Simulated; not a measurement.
Reactions of CH$_{3}$FGe (`[CH3][Ge][F]`).

Program: an electronic-structure code. Geometries: PBE0-D4/def2-TZVP. ΔE: electronic, gas phase. CCSD(T)/CBS adds triple-zeta CCSD(T) − MP2 to the extrapolated MP2 energy (def2 sets, frozen cores). This one scheme is used for every species. Functionals use def2-TZVPP. Triplets are unrestricted, without spin–orbit coupling. Elements past krypton have def2 core potentials. For Br, Ge, Te outer-core shells are correlated without core-valence functions, which leaves a few kJ/mol of doubt a bond. Scalar relativity is left out up to krypton. One conformer a species, not always the lowest.

| reaction | PBE0-D4 (kJ/mol) | CCSD(T)/CBS(def2) (kJ/mol) |
| --- | --- | --- |
| `[CH3][Ge][F]` + CH₃OH → `C[O][Ge][F]` + CH₄ | -127 | -129 |
| `[CH3][Ge][F]` + `CSB(C)C` → `C[S][Ge][F]` + `CB(C)C` | -32 | -26 |
| `[CH3][Ge][F]` + H₂ → `[F][GeH]` + CH₄ | -21 | -15 |
| `[CH3][Ge][F]` + `FC(F)(F)[TeH]` → `C[Te]C(F)(F)F` + `[F][GeH]` | 35 | 33 |
| `[CH3][Ge][F]` → `[CH2]` (triplet) + `[F][GeH]` | 481 | 488 |
| `[CH3][Ge][F]` + `[NH2][Zn][O][SiH3]` → `[F][Ge][O][SiH3]` + `[CH3][Zn][NH2]` | -61 | -55 |
| `[CH3][Ge][F]` + `CNCSS` → `[F][Ge][SH]` + `CNCSC` | -86 | -85 |
| `[CH3][Ge][F]` + HBr → `[CH3][Ge][Br]` + H–F | -32 | -29 |
| `[CH3][Ge][F]` + HCl → `[CH3][Ge][Cl]` + H–F | -21 | -18 |
| `[CH3][Ge][F]` + HBr → `[F][Ge][Br]` + CH₄ | -164 | -156 |

Largest T1 diagnostic: 0.015, for `[NH2][Zn][O][SiH3]`.

Wall times of runs on species here (2 to 14 atoms): PBE0-D4/def2-TZVPP single point (24 runs), 0.05 to 5.5 s each; PBE0-D4/def2-TZVP vibrational analysis (22 runs), 0.15 s to 5.2 min each. They ran on 2 to 4 threads of various AMD EPYC, Arm Neoverse and Intel Xeon processors (where recorded). Some hosts were shared, and the program was a development build.
